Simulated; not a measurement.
Question: Species: Fm+. Configuration: [Rn] 5f11 6d1 7p1 (not the ground configuration). All-electron calculation, Dirac Kohn-Sham, PBE, spin-unpolarised, spherical densities, finite nucleus; open shells are shared between the two j in proportion to 2j + 1; Fermi nuclear charge, rms radius 5.89 fm (estimated from 0.836 A^(1/3) + 0.57 fm). Program: a radial shooting solver on a logarithmic mesh with Libxc functionals. Some entries of the table are withheld. Estimate them.

orbital,occ.,eigenvalue (eV),<r> (bohr)
1s1/2,2,-142150.6,0.01201
2s1/2,2,-27439.55,0.04948
2p1/2,2,-26579.56,0.03950
2p3/2,4,-20733.46,0.05089
3s1/2,2,-7114.978,0.1294
3p1/2,2,-6711.946,0.1208
3p3/2,4,-5335.802,0.1412
3d3/2,4,-4700.301,0.1211
3d5/2,6,-4435.868,0.1270
4s1/2,2,-1906.202,0.2792
4p1/2,2,(1),0.2760
4p3/2,4,(2),0.3147
4d3/2,4,(3),(4)
4d5/2,6,(5),(6)
4f5/2,6,-587.9485,0.3022
4f7/2,8,-569.5245,0.3075
5s1/2,2,-447.5533,0.5675
5p1/2,2,-369.5479,0.5841
5p3/2,4,-272.7618,0.6653
5d3/2,4,-158.3726,(7)
5d5/2,6,-144.0183,(8)
6s1/2,2,-71.9225,1.245
6p1/2,2,-48.4038,(9)
6p3/2,4,-33.0279,(10)
5f5/2,4.71429,-18.9744,1.058
5f7/2,6.28571,-16.9057,1.093
6d3/2,0.4,-9.3261,2.584
6d5/2,0.6,-8.4917,2.763
7p1/2,0.333333,-7.4507,4.105
7p3/2,0.666667,-6.1079,4.781

Answer: 
(1) 4p1/2 eigenvalue (eV): -1717.852
(2) 4p3/2 eigenvalue (eV): -1344.284
(3) 4d3/2 eigenvalue (eV): -1046.565
(4) 4d3/2 <r> (bohr): 0.3084
(5) 4d5/2 eigenvalue (eV): -980.2335
(6) 4d5/2 <r> (bohr): 0.3195
(7) 5d3/2 <r> (bohr): 0.7267
(8) 5d5/2 <r> (bohr): 0.7543
(9) 6p1/2 <r> (bohr): 1.380
(10) 6p3/2 <r> (bohr): 1.646

Timing: the run behind this took 0.22 s on one thread of Arm Neoverse V2. The host was shared with other jobs.
